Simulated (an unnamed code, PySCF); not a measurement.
Gas-phase reaction (SMILES): CCN[SiH2]OC + C (CH4) + N (NH3) + O (H2O) + [SiH4] (SiH4) → CC (C2H6) [ethane] + CN (CH5N) + CO (CH4O) [methanol] + N[SiH3] + O[SiH3]; bond separation energy.

Geometries: B3LYP-D3(BJ)/def2-TZVP minima from the unnamed code, one conformer each, not searched for the lowest. Valence correlation only, unless marked. No spin-orbit coupling. No relativistic terms. Basis-set limits of correlation are two-point, X^-3; Hartree-Fock from the larger set. The bracket is a focal-point correction in the basis named. Thermal terms are rigid-rotor harmonic-oscillator values from B3LYP-D3(BJ) frequencies (unnamed code or PySCF) at 298.15 K and 1 atm. 1 Eh = 627.5095 kcal/mol.

| species | E, RI-MP2/CBS(cc-pV(T+d)Z,cc-pV(Q+d)Z)+[CCSD(T)-MP2]/cc-pV(T+d)Z (unnamed code) (Eh) | E, r2SCAN-D4/def2-TZVPD (unnamed code + dftd4) (Eh) | H - E (Eh) |
|---|---|---|---|
| CCN[SiH2]OC | -539.78397 | -540.40352 | 0.15292 |
| C (CH4) | -40.46125 | -40.49957 | 0.04840 |
| CC (C2H6) | -79.71807 | -79.79874 | 0.07887 |
| CN (CH5N) | -95.75026 | -95.83428 | 0.06816 |
| CO (CH4O) | -115.61425 | -115.70530 | 0.05533 |
| N (NH3) | -56.50668 | -56.54744 | 0.03799 |
| N[SiH3] | -346.80066 | -347.23851 | 0.05540 |
| O (H2O) | -76.37659 | -76.42298 | 0.02495 |
| O[SiH3] | -366.68646 | -367.13044 | 0.04319 |
| [SiH4] (SiH4) | -291.46100 | -291.85367 | 0.03520 |

Question: Work out ΔE and ΔH at 298.15 K at the first level, then ΔH at the second.

Answer: 
1. ΔE = [(-79.71807) + (-95.75026) + (-115.61425) + (-346.80066) + (-366.68646)] - [(-539.78397) + (-40.46125) + (-56.50668) + (-76.37659) + (-291.46100)] = 0.01979 Eh = 12.4 kcal/mol at RI-MP2/CBS(cc-pV(T+d)Z,cc-pV(Q+d)Z)+[CCSD(T)-MP2]/cc-pV(T+d)Z.
2. The terms H - E add up to 0.00149 Eh, so ΔH = (0.01979 + (0.00149))×627.5095 = 13.4 kcal/mol.
3. At r2SCAN-D4/def2-TZVPD the same steps give ΔE = 12.5 and ΔH = 13.4 kcal/mol, within about 0.1 kcal/mol of the first level.
4. These values are not checked against measurement here, since the tables used lack a sound gas-phase enthalpy of formation for at least one species.
